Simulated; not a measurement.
The numbers below are computed, except where a source is named.
Species: Bk58+. Configuration: [Kr] 4d3. Code: a radial shooting solver on a logarithmic mesh with Libxc functionals. Model: scalar-relativistic Kohn-Sham, BLYP, spin-polarised, spherical densities, finite nucleus; open shells are filled with parallel spins first (spin-orbit coupling, left out, can overturn this in heavy ions); Fermi nuclear charge, rms radius 5.82 fm (estimated from 0.836 A^(1/3) + 0.57 fm).

Normalised radial functions P(r) = r R(r), r in bohr:

r	3d up	4p down	4d up
0.001499	0.0004	0.0295	0.0003
0.002148	0.0010	0.0518	0.0007
0.003055	0.0026	0.0891	0.0017
0.004378	0.0066	0.1530	0.0044
0.006225	0.0164	0.2541	0.0110
0.008923	0.0410	0.4113	0.0276
0.01269	0.0981	0.6213	0.0658
0.01819	0.2296	0.8599	0.1532
0.02586	0.4959	1.0045	0.3275
0.03706	0.9946	0.8412	0.6428
0.0527	1.7305	0.1672	1.0666
0.07554	2.5443	-0.8893	1.3903
0.1074	2.9062	-1.3934	1.1030
0.154	2.3602	-0.3125	-0.1880
0.2189	1.2115	1.6280	-1.7475
0.3138	0.3162	2.1362	-2.0522
0.4461	0.0340	0.9726	-0.9910
0.6395	0.0009	0.1409	-0.1676
0.9093	0.0000	0.0051	-0.0078

3d up: eigenvalue -7349.6 eV, 0 radial nodes, <r> = 0.127 bohr, 90 % of the charge inside 0.195 bohr. 4p down: eigenvalue -4024.3 eV, 2 radial nodes at r = 0.0560, 0.163 bohr, <r> = 0.286 bohr, 90 % of the charge inside 0.408 bohr. 4d up: eigenvalue -3639.9 eV, 1 radial node at r = 0.148 bohr, <r> = 0.284 bohr, 90 % of the charge inside 0.413 bohr.

The run behind this needed 0.25 s of wall time on one thread (processor not recorded).
